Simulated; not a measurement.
Reactions of C₃H₁₀BN (`BN(C)CC`).

Gas-phase electronic energies from the program, PBE0-D4/def2-TZVP geometries. CBS: MP2 limit from def2 TZ/QZ plus the TZ coupled-cluster correction, frozen cores. This one scheme is used for every species, atoms too. Open shells (•) are unrestricted, without spin–orbit coupling. Spin–orbit coupling would lower the free atoms: a little for B, C. def2 core potentials past Kr. For Br, In outer-core shells are correlated without core-valence functions, so the limit isn't a true one: a few kJ/mol of doubt a bond, and 10 to 20 or more in all where bonds break to atoms. Scalar relativity is left out up to krypton. One conformer a species, not always the lowest.

Question: Order these by ΔE at CCSD(T)/CBS, lowest first. (Best estimate.)
A. `BN(C)CC` + `[OH][InH][Br]` → `C[O][InH][Br]` + `BN(C)C`
B. `BN(C)CC` + H–F → `BN(C)CF` + CH₄
C. `BN(C)CC` + `CB1C=C1` → `BB1C=C1` + `CCN(C)C`
D. `BN(C)CC` → `CBN(C)C`
E. `BN(C)CC` + `N=C(N)F` → `BNC(=N)F` + `CCNC`
F. `BN(C)CC` → B• + 3 C• + 10 H• + N•
G. `BN(C)CC` → `CC(C)BN`
H. `BN(C)CC` → `CCBCN`

Answer: G (-81.8 kJ/mol), D (-36.7 kJ/mol), B (+19.1 kJ/mol), E (+32.0 kJ/mol), A (+55.7 kJ/mol), H (+95.0 kJ/mol), C (+213.3 kJ/mol), F (+5738.5 kJ/mol).

Largest T1 diagnostic: 0.014, for `C[O][InH][Br]`.

Wall-clock times of runs on species here: PBE0-D4/def2-TZVP vibrational analysis (14 runs), 1.2 s to 17 min each. They ran on 2 to 4 threads of various Arm Neoverse and Intel Xeon processors (where recorded), plus one NVIDIA H100 GPU for 2 of the runs. Some shared hosts and GPUs; development build.
